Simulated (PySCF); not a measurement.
## Complete the spectrum of C6H7N3

C₆H₇N₃.
Numbering: `[CH2:1]=[CH:2][c:3]1[n:4][cH:5][c:6]([CH3:7])[n:8][n:9]1` (hydrogens: H10, H11 on C1; H12 on C2; H13 on C5; H14, H15, H16 on C7)

Theory: TDDFT wB97X-D/def2-SVPD, vertical, gas phase, core orbitals frozen in the response (PySCF). The structure is a single GFN2-xTB conformer in the gas phase; no vibrational or solvent corrections. Torsions of this conformer, `[CH2:1]=[CH:2][c:3]1[n:4][cH:5][c:6]([CH3:7])[n:8][n:9]1`: C1–C2–C3–N4 0°.

Orbital energies (eV): HOMO-3 -11.21, HOMO-2 -11.11, HOMO-1 -9.19, HOMO -8.61, LUMO -0.25, LUMO+1 0.08, LUMO+2 2.23.

Lowest singlets, with some entries withheld (?).

```json
{"state": "S1", "λ (nm)": "395.2", "f": "0.0042", "main configurations (H = HOMO, L = LUMO)": "H→L (82%), H→L+1 (16%)"}
{"state": "S2", "λ (nm)": "334.9", "f": "0.0002", "main configurations (H = HOMO, L = LUMO)": "H→L+1 (82%), H→L (15%)"}
{"state": "S3", "λ (nm)": "255.0", "f": "0.101", "main configurations (H = HOMO, L = LUMO)": "H-1→L (88%)"}
{"state": "S4", "λ (nm)": "224.5", "f": "0.528", "main configurations (H = HOMO, L = LUMO)": "H-1→L+1 (86%)"}
{"state": "S5", "λ (nm)": "?", "f": "0.0002", "main configurations (H = HOMO, L = LUMO)": "H-2→L (81%), H-2→L+1 (9%)"}
{"state": "S6", "λ (nm)": "?", "f": "0.0001", "main configurations (H = HOMO, L = LUMO)": "H-4→L (79%), H-4→L+1 (12%)"}
{"state": "S7", "λ (nm)": "?", "f": "0.0010", "main configurations (H = HOMO, L = LUMO)": "H-2→L+1 (87%), H-2→L (10%)"}
{"state": "S8", "λ (nm)": "?", "f": "0.0011", "main configurations (H = HOMO, L = LUMO)": "H-4→L+1 (70%), H→L+3 (16%), H-4→L (8%)"}
```

Fill in the withheld entries.

- S5: λ = 223.3 nm
- S6: λ = 204.4 nm
- S7: λ = 200.7 nm
- S8: λ = 189.6 nm

Where do the lowest triplets lie (Tamm–Dancoff)?

T1 2.51 eV, H→L (73%), H→L+1 (22%); T2 3.41 eV, H→L+1 (72%), H→L (21%); T3 3.45 eV, H-1→L (52%), H-1→L+1 (37%). E(S1) − E(T1) = +0.63 eV.

How far apart are S1 and S5, in eV and cm⁻¹?

5.552 − 3.138 = 2.414 eV, or about 19480 cm⁻¹.

What is the mean static polarisability from the same response equations?

94.3 au (13.97 Å³), with principal values 55.7, 86.4 and 140.8 au.

The run took 54 s on one thread, Arm Neoverse V1 (aarch64), shared host, and the process peaked at 1.1 GiB of memory.
